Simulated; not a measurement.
All-electron atom: Bk23+ in [Xe] 4f14 5d6. All-electron calculation, non-relativistic Kohn-Sham, LDA (Slater exchange, Perdew-Wang correlation), spin-unpolarised, spherical densities, point nucleus; relativity is left out, which matters for an element this heavy. Program: a radial shooting solver on a logarithmic mesh with Libxc functionals.

Normalised radial functions P(r) = r R(r), r in bohr:

```
   r/bohr * 4s, o 4p, + 4d (the largest magnitude, 2.04, reaches the edge; | marks zero, & curves that meet)
 0.001308                             & *
 0.001499                             &  *
 0.001703                             &  *
 0.001952                             &  *
 0.002236                             &   *
 0.002541                             &   *
 0.002911                             &    *
 0.003309                             +o   *
 0.003791                             +o    *
 0.004343                             +o    *
 0.004936                             +o    *
 0.005656                             + o    *
 0.006428                             + o    *
 0.007364                             + o    *
 0.008437                             +  o   *
 0.009589                             +   o  *
  0.01099                             +   o *
  0.01249                             |+   &
  0.01431                             |+  * o
  0.01639                             |+ *   o
  0.01863                             |&      o
  0.02134                            *| +      o
  0.02426                         *   |  +      o
  0.02779                       *     |   +      o
  0.03184                     *       |    +     o
  0.03618                   *         |     +    o
  0.04146                  *          |       + o
   0.0475                  *          |       o +
  0.05398                   *         |    o      +
  0.06185                       *     |o           +
  0.07029                         o * |              +
  0.08053                    o        |   *           +
  0.09226                o            |        *      +
   0.1049             o               |             &
   0.1201             o               |          +    *
   0.1365               o             |     +         *
   0.1564                     o       +          *
   0.1792                      +      o   *
   0.2037               +       *     |       o
   0.2334         +    *              |                o
   0.2652     +*                      |                      o
   0.3039  *+                         |                          o
   0.3482  * +                        |                         o
   0.3957     * +                     |                      o
   0.4533           *+                |                 o
   0.5152                &            |            o
   0.5903                     &       |       o
   0.6763                         &   |   o
   0.7686                           & | o
   0.8806                            &|o
    1.001                             &
    1.147                             &
    1.314                             &
    1.493                             &
    1.711                             &
    1.944                             &
    2.228                             &
```

4s: eigenvalue -1837.8 eV, 3 radial nodes at r = 0.0198, 0.0740, 0.189 bohr, <r> = 0.340 bohr, 90 % of the charge inside 0.483 bohr. 4p: eigenvalue -1697.9 eV, 2 radial nodes at r = 0.0630, 0.180 bohr, <r> = 0.338 bohr, 90 % of the charge inside 0.485 bohr. 4d: eigenvalue -1436.0 eV, 1 radial node at r = 0.157 bohr, <r> = 0.332 bohr, 90 % of the charge inside 0.487 bohr.

Cost: the calculation behind this took 0.12 s of wall time on one thread (processor not recorded).
